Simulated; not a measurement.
SnHMe2(OSiMe3) (C₅H₁₆OSiSn). Charge 0, multiplicity 1. Geometry PBE-D4/def2-SVP, basis def2-TZVP.

| run | HOMO (eV) | LUMO (eV) |
| --- | --- | --- |
| A | -6.01 | -0.78 |
| B | -6.31 | -0.43 |
| C | -6.83 | -0.10 |
| D | -7.39 | 0.15 |
| E | -10.58 | 2.60 |
| F | -8.77 | 1.01 |

In the def2 sets Sn takes a core potential; there is no spin–orbit coupling.

Q: The runs used CAM-B3LYP, HF, PBE, PBE0, r2SCAN, r2SCANh. Estimate which is which.

A: A PBE (0 % exact exchange); B r2SCAN (0 % exact exchange); C r2SCANh (10 % exact exchange); D PBE0 (25 % exact exchange); E HF (100 % exact exchange); F CAM-B3LYP (range-separated). Exact exchange lowers occupied and raises empty levels; among semilocal functionals meta-GGAs tend to open the gap a little, and such runs are hard to tell apart. The gap grows from 5.23 eV (PBE) to 13.18 eV (HF).

Time and hardware: 6 timed runs behind this (inputs of 24 atoms) took 3.3 to 4.8 s of wall time each (median 4.2 s), on one NVIDIA H100 GPU, with 2 threads of AMD EPYC 7R13. The hosts and some GPUs were shared, so the times are rough. The program was a development build.
